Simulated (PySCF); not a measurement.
Members of one family of related compounds. Level of theory: TDDFT CAM-B3LYP/def2-SVPD, vertical, gas phase, core orbitals frozen in the response in PySCF. Geometries: PBE0-D3(BJ)/def2-SVP; one conformer of each isolated species. Triplets are in the Tamm–Dancoff approximation. 'Strongest' means the level of largest summed f among the lowest 10 singlets; it needn't be the same kind of state in each. Relativistic effects are left out although some hold elements past zinc.

Question: Rank by computed LUMO energy, highest first.
A. `N[CH2][GeH2][SH]`
B. `O[B](O)[GeH2][SH]`
C. `[SiH3][NH][GeH2][SH]`
D. `C[S][GeH2][SH]`
E. `[SiH3][S][GeH2][SH]`
F. `O=[CH][GeH2][SH]`

Answer: A (0.84 eV), C (0.59 eV), D (0.33 eV), E (0.17 eV), B (-0.09 eV), F (-0.72 eV).

| SMILES | LUMO (eV) | strongest (eV) | HOMO (eV) | f (S1) | f (strongest) | S1 (eV) | S1 mainly |
| --- | --- | --- | --- | --- | --- | --- | --- |
| N[CH2][GeH2][SH] | 0.84 | 7.61 | -8.15 | 0.022 | 0.16 | 5.69 | H→L (53%) |
| [SiH3][NH][GeH2][SH] | 0.59 | 7.13 | -8.59 | 0.002 | 0.13 | 5.87 | H→L (32%) |
| C[S][GeH2][SH] | 0.33 | 7.41 | -8.28 | 0.017 | 0.08 | 5.26 | H→L (80%) |
| [SiH3][S][GeH2][SH] | 0.17 | 7.36 | -8.67 | 0.020 | 0.13 | 5.53 | H→L (82%) |
| O[B](O)[GeH2][SH] | -0.09 | 7.19 | -8.14 | 0.016 | 0.08 | 5.42 | H→L+1 (71%) |
| O=[CH][GeH2][SH] | -0.72 | 7.26 | -8.70 | 0.000 | 0.18 | 3.48 | H-1→L (96%) |

H and L stand for HOMO and LUMO.

- `N[CH2][GeH2][SH]`: Löwdin shares by element: HOMO sulfur 72%, germanium 10%, hydrogen 6% or more; LUMO germanium 35%, hydrogen 23% or more, sulfur 17% (atoms not listed hold the other 26%).
- `[SiH3][NH][GeH2][SH]`: Löwdin shares by element: HOMO sulfur 55%, nitrogen 25%, germanium 5%, hydrogen 4% or more; LUMO germanium 27%, sulfur 18%, silicon 14%, hydrogen 10% or more (atoms not listed hold the other 32%).
- `C[S][GeH2][SH]`: Löwdin shares by element: HOMO sulfur 77%, carbon 10%, germanium 6%; LUMO sulfur 57%, germanium 21%, hydrogen 8% or more.
- `[SiH3][S][GeH2][SH]`: Löwdin shares by element: HOMO sulfur 79%, silicon 7%, germanium 6%; LUMO sulfur 53%, germanium 23%, hydrogen 9% or more.
- `O[B](O)[GeH2][SH]`: Löwdin shares by element: HOMO sulfur 74%, hydrogen 11% or more, germanium 11%; LUMO oxygen 35%, boron 31%, hydrogen 12% or more (atoms not listed hold the other 22%).
- `O=[CH][GeH2][SH]`: Löwdin shares by element: HOMO sulfur 76%, germanium 11%, hydrogen 7% or more; LUMO carbon 41%, oxygen 34%, germanium 12%, hydrogen 7% or more.

Cost: 6 timed runs behind this (TDDFT CAM-B3LYP/def2-SVPD; inputs of 8 to 11 atoms) needed 51 to 89 s of wall time each (median 79 s), on one thread (processor not recorded).
